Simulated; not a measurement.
One change: `C=C(Br)N[SiH3]` becomes `C=C(Br)OC`.

PBE0-D4/def2-TZVP geometries, multiplicity 1. Each molecule was computed in one conformer, which needn't be the lowest.

Scalar relativity is left out up to krypton. Spin–orbit coupling is left out; it splits and shifts lone-pair levels of the heavy atoms by tenths of an eV.

| property | `C=C(Br)N[SiH3]` |
| --- | --- |
| size of the dipole moment (B3LYP/def2-TZVPP) / D | 1.47 |
| HOMO energy (PBE0/def2-TZVPP) / eV | -6.52 |
| HOMO–LUMO gap (B3LYP/def2-TZVPP) / eV | 5.91 |
| LUMO energy (B3LYP/def2-TZVPP) / eV | -0.39 |
| HOMO energy (ωB97M-V/def2-TZVPP) / eV | -8.71 |
| HOMO energy (PBE/def2-TZVPP) / eV | -5.40 |

(1) Give the same properties after the change, and the shifts. (Estimate.)

Answers

(1) Computed: 
```csv
property,`C=C(Br)OC`,shift
size of the dipole moment (B3LYP/def2-TZVPP) / D,1.55,0.08
HOMO energy (PBE0/def2-TZVPP) / eV,-7.08,-0.56
HOMO–LUMO gap (B3LYP/def2-TZVPP) / eV,6.58,0.67
LUMO energy (B3LYP/def2-TZVPP) / eV,-0.28,0.11
HOMO energy (ωB97M-V/def2-TZVPP) / eV,-9.28,-0.57
HOMO energy (PBE/def2-TZVPP) / eV,-5.91,-0.51
```

With PBE0 the HOMO falls by 0.56 eV and the LUMO rises by 0.11 eV, so the gap widens by about 0.67 eV. PBE moves the HOMO by -0.51 eV and ωB97M-V by -0.57 eV. Dipoles are sizes alone; their direction can turn.

B3LYP here is the variant with VWN-RPA as its local correlation; programs differ in this.

Positive LUMOs are unbound, so they and the gaps depend on the basis.

Wall times of runs on species here (10 to 11 atoms): PBE0-D4/def2-TZVPP single point (2 runs), 2.8 to 4.9 s each; wB97M-V/def2-TZVPP single point (2 runs), 11 to 18 s each; PBE0-D4/def2-TZVP relaxation (2 runs), 33 to 86 s each. They ran on 4 threads of Arm Neoverse V1 or Arm Neoverse V2. The hosts were shared with other jobs. The program was a development build.
